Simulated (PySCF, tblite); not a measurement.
Q: Give a GFN2-xTB geometry of `c1(C)[n+](nn(C)c1C)C`. (Charge +1.)

A: 
```
atom  x, y, z in Å
C1     1.5099   -1.7164    0.2566
C2     0.6416   -0.5376    0.0731
C3    -0.7383   -0.3920    0.0962
C4    -1.8263   -1.3648    0.3134
N5    -0.9551    0.9262   -0.1350
C6    -2.2129    1.6057   -0.2121
N7     0.1607    1.5755   -0.2927
N8     1.1210    0.7071   -0.1695
C9     2.4897    1.1094   -0.2894
H10    0.9124   -2.6036    0.4416
H11    2.1834   -1.5685    1.1001
H12    2.1191   -1.8860   -0.6308
H13   -2.4889   -1.3986   -0.5507
H14   -1.4207   -2.3583    0.4781
H15   -2.4234   -1.0844    1.1805
H16   -2.0155    2.6580   -0.4046
H17   -2.8176    1.1928   -1.0200
H18   -2.7580    1.5008    0.7264
H19    2.9704    0.5769   -1.1105
H20    2.5104    2.1793   -0.4851
H21    3.0290    0.8956    0.6338
```

Any rigid rotation of these coordinates is as good. Atoms count from 1 in this order. N5 (nitrogen bonded to 2 C and N) is planar (angles 127.7°, 120.7° and 111.6°, sum 360.0°, 0.00 Å off the plane of its three neighbours). The 9 heavy atoms lie in one plane (0.001 Å rms). C2 (substituted aromatic carbon) is planar (angles 131.8°, 123.2° and 105.0°, sum 360.0°, 0.00 Å off the plane of its three neighbours). The 4 C–N bonds span 1.356 Å (C2–N8, aromatic) to 1.432 Å (N8–C9, drawn single), a spread of 0.076 Å.

Bonds between heavy atoms (Å): C1–C2 1.476, C2–C3 1.388, C3–C4 1.476, C3–N5 1.356, N5–C6 1.432, N5–N7 1.301, N7–N8 1.301, N8–C9 1.432, C2–N8 1.356.

The geometry is computed with GFN2-xTB (gas phase).

Point group: C2v (every atom within 0.08 Å of its image). Its GFN2-xTB frequencies are all real (lowest 88 cm⁻¹).

One of the runs behind this, the PBE0/pcSseg-1 NMR shielding run (21 atoms in its input), took 65 s of wall time on one thread (processor not recorded).
